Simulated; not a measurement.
Consider the ligand exchange at the Si–C bond: `BOC[SiH3]` + `C=C=C(O)Cl` → `C=C=C(Cl)O[SiH3]` + `BOC`.

Program: an electronic-structure code. Geometries: PBE0-D4/def2-TZVP. ΔE: electronic, gas phase. CCSD(T)/CBS adds triple-zeta CCSD(T) − MP2 to the extrapolated MP2 energy (def2 sets, frozen cores). Functionals use def2-TZVPP. B3LYP here is the variant with VWN-RPA as its local correlation; programs differ in this. HSE06 is defined as in plane-wave codes. One conformer a species, not always the lowest.

`BOC[SiH3]`:

Z-matrix (Å, degrees):
```
C
O 1 1.424
Si 1 1.893 2 110.3
H 1 1.094 2 107.9 3 120.2
H 1 1.097 2 110.5 3 -122.4
B 2 1.340 1 122.3 3 113.9
H 3 1.484 1 110.2 2 58.9
H 3 1.486 1 109.3 2 -61.6
H 3 1.488 1 108.5 2 178.9
H 6 1.196 2 116.8 1 -179.0
H 6 1.203 2 120.2 1 1.1
```

`C=C=C(O)Cl`:

```xyz
8

C    -1.480    0.012    0.889
C    -0.379   -0.033    0.201
C     0.732   -0.122   -0.468
O     1.843    0.596   -0.205
Cl    0.891   -1.269   -1.769
H    -2.313    0.643    0.589
H    -1.610   -0.578    1.793
H     2.316    0.752   -1.030
```

`C=C=C(Cl)O[SiH3]`:

```xyz
11

C    -0.235    2.588   -1.039
C    -0.235    1.485   -0.354
C    -0.237    0.393    0.354
Cl   -1.543    0.086    1.471
O     0.723   -0.540    0.322
Si    0.517   -2.191    0.461
H    -0.716    2.654   -2.011
H     0.250    3.488   -0.667
H    -0.592   -2.644   -0.413
H     1.813   -2.742    0.008
H     0.255   -2.578    1.867
```

`BOC`:

```xyz
8

B     0.375   -0.565    1.167
O     0.709   -0.174   -0.069
C    -0.219    0.434   -0.946
H    -0.748   -0.405    1.570
H     1.236   -1.070    1.826
H    -1.202    0.532   -0.477
H     0.154    1.422   -1.223
H    -0.303   -0.174   -1.848
```

| level | ΔE (kcal/mol) | difference from CCSD(T)/CBS |
| --- | --- | --- |
| PBE-D4 | -21.3 | 3.5 |
| revPBE-D4 | -21.3 | 3.5 |
| BLYP-D4 | -24.1 | 0.7 |
| r2SCAN-D4 | -24.0 | 0.8 |
| B97M-V | -24.8 | 0.0 |
| PBE0-D4 | -22.5 | 2.3 |
| B3LYP-D4 | -25.0 | -0.2 |
| r2SCANh-D4 | -24.2 | 0.6 |
| r2SCAN0-D4 | -24.5 | 0.3 |
| HSE06-D4 | -22.5 | 2.3 |
| BHLYP-D4 | -26.7 | -1.9 |
| CAM-B3LYP-D4 | -25.4 | -0.6 |
| ωB97X-V | -24.2 | 0.6 |
| ωB97M-V | -24.1 | 0.7 |
| B2PLYP | -25.3 | -0.5 |
| PBE-QIDH | -24.3 | 0.5 |
| PBE | -20.9 | 3.9 |
| revPBE | -20.6 | 4.2 |
| BLYP | -23.4 | 1.4 |
| PBE0 | -22.2 | 2.6 |
| B3LYP | -24.4 | 0.4 |
| r2SCANh | -24.1 | 0.7 |
| r2SCAN0 | -24.4 | 0.4 |
| HSE06 | -22.1 | 2.7 |
| CAM-B3LYP | -25.0 | -0.2 |
| LC-ωPBE | -23.0 | 1.8 |
| RPA@PBE/def2-TZVPP | -24.7 | 0.1 |
| HF/def2-SVP | -26.2 | -1.4 |
| MP2/def2-SVP | -24.8 | 0.0 |
| CCSD/def2-SVP | -24.1 | 0.7 |
| CCSD(T)/def2-SVP | -23.9 | 0.9 |
| HF/def2-TZVPP | -28.1 | -3.3 |
| SCS-MP2/def2-TZVPP | -26.4 | -1.6 |
| CCSD/def2-TZVPP | -25.1 | -0.3 |
| CCSD(T)/def2-TZVPP | -24.7 | 0.1 |
| HF/def2-QZVPP | -28.3 | -3.5 |
| MP2/def2-QZVPP | -26.1 | -1.3 |
| SCS-MP2/def2-QZVPP | -26.5 | -1.7 |
| MP2/CBS(def2) | -26.0 | -1.2 |
| CCSD/CBS(def2) | -25.1 | -0.3 |
| CCSD(T)/CBS | -24.8 | 0 |

Problem. What do rigid-rotor, harmonic-oscillator terms from PBE0-D4/def2-TZVP frequencies (298.15 K, 1 bar) make of the CCSD(T)/CBS value? (An estimate is asked.)

Solution. The calculation gave: ΔZPE = +0.5 kcal/mol, ΔH = -24.2 kcal/mol, ΔS = 3 J/(mol·K), ΔG = -24.4 kcal/mol. Modes under 50 cm⁻¹ make the entropy rough.

Largest T1 diagnostic among the species: 0.014.

From PBE to PBE0 (25 % exact exchange), in def2-TZVPP and without D4, ΔE moves by −1.3 kcal/mol. In def2-TZVPP, CCSD(T) changes the Hartree–Fock value by +3.3 kcal/mol (the triples alone add +0.4 kcal/mol) and MP2 changes it by +2.1 kcal/mol. At CCSD(T), def2-SVP lies +0.9 kcal/mol from the extrapolated value and def2-TZVPP +0.1 kcal/mol.

CCSD(T)/CBS has its own doubt, a few kJ/mol and more with outer-core shells, so smaller differences from it don't rank the levels.

Wall times of runs on species here (8 to 11 atoms): BLYP-D4/def2-TZVPP single point (4 runs), 0.8 to 2.8 s each; PBE0-D4/def2-TZVPP single point (4 runs), 1 to 3.6 s each; CCSD(T)/def2-SVP single point (4 runs), 0.65 to 7.5 s each; r2SCANh-D4/def2-TZVPP single point (4 runs), 1.8 to 6.5 s each; wB97M-V/def2-TZVPP single point (4 runs), 3.2 to 14 s each; CCSD(T)/def2-TZVPP single point (4 runs), 11 s to 7.7 min each. They ran on 2 to 4 threads of Arm Neoverse V1 or Arm Neoverse V2 (where recorded). Some hosts were shared with other jobs. The program was a development build.
